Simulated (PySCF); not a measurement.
[Lr(H2CO)]3+ at several levels of theory

Computed with PySCF 2.14.0 (density fitting, no spin-orbit coupling) at the geometry relaxed with PBE0:

```xyz
5
[Lr(H2CO)]3+ (singlet)
Lr    0.0000    0.0000   -0.0186
O     0.0000    0.0000    2.0113
C     0.0000    0.0000    3.2830
H     0.9733    0.0000    3.8238
H    -0.9733    0.0000    3.8238
```

| level | basis | state | HOMO (eV) | gap (eV) | charge on Lr1 (e) | population of f-type functions on Lr1 (core shells left out) | dipole about the centre of mass (D) | largest force component (eV/Å) |
| --- | --- | --- | --- | --- | --- | --- | --- | --- |
| PBE0 | Lr Stuttgart RSC 1997 with ECP60, O def2-SVP, C def2-SVP, H def2-SVP | singlet | -25.57 | 4.99 | 2.45 | 14.03 | 7.25 | 0.00 |
| TPSS | the same | singlet | -24.33 | 3.01 | 2.40 | 14.02 | 7.53 | 0.83 |
| r2SCAN | the same | singlet | -24.44 | 3.56 | 2.44 | 14.02 | 7.48 | 0.39 |

Charges are Mulliken's, which hang on the basis. The relaxation used the grid (50, 194), these runs (75, 302) or, all-electron (x2c bases, spin-free X2C Hamiltonian), (99, 590).

**Question.** What does PBE0 with Lr Stuttgart RSC 1997 with ECP60, O def2-TZVP, C def2-TZVP, H def2-TZVP give here?

**Answer.** state singlet, HOMO (eV) -25.52, gap (eV) 4.95, charge on Lr1 (e) 2.51, population of f-type functions on Lr1 (core shells left out) 14.01, dipole about the centre of mass (D) 7.31, largest force component (eV/Å) 0.30. Time: 27 s on 2 threads of Arm Neoverse V1, on a shared host, from free ions and atoms.

In the first row's basis the gap widens with exact exchange: 3.0 to 3.6 eV for TPSS, r2SCAN (none); 5.0 eV for PBE0 (a fixed share).

No other spin state of this charge was computed.
